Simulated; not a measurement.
The erbium ion Er4+, configuration [Xe] 4f8 5f2 (not the ground configuration). All-electron calculation, Dirac Kohn-Sham, PBE, spin-unpolarised, spherical densities, finite nucleus; open shells are shared between the two j in proportion to 2j + 1; Fermi nuclear charge, rms radius 5.2516 fm. Program: a radial shooting solver on a logarithmic mesh with Libxc functionals.

X-ray form factor f0, the Fourier transform of the density (f0(0) = 64):

sin(theta)/lambda (1/angstrom)  f0 (electrons)
0.05                                    63.179
0.1                                     61.067
0.15                                    58.319
0.2                                     55.354
0.25                                    52.316
0.3                                     49.272
0.4                                     43.472
0.5                                     38.430
0.6                                     34.207
0.8                                     27.591
1                                       22.748
1.25                                    18.686
1.5                                     16.130
2                                       12.639

Timing: the calculation behind this took 0.22 s (wall time) on one thread (processor not recorded).
